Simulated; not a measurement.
CH$_{3}$Zn, charge +1, singlet, geometry from GFN2-xTB (such geometries of metal compounds can be far from the true shape).

Here is a job for the program.
Input:
```yaml
crystal:
  periodic: [false, false, false]
  atoms:
    - {symbol: Zn, position_ang: [-0.34914678, -0.20143649, -0.26629558]}
    - {symbol: C, position_ang: [1.09381840, 0.63106679, 0.83425947]}
    - {symbol: H, position_ang: [1.59595133, -0.20267503, 1.33375943]}
    - {symbol: H, position_ang: [0.57940379, 1.30261333, 1.52792074]}
    - {symbol: H, position_ang: [1.73613783, 1.15675559, 0.12163043]}
basis:
  gaussian:
    orbitals: aug-cc-pVTZ
hamiltonian:
  xc: hf
total_charge: 1
```

**Question.** What does this run give for the total energy, number of basis functions?

**Answer.** 
```json
{
 "total_energy": "-1817.1859 Eh",
 "number_of_basis_functions": "208"
}
```
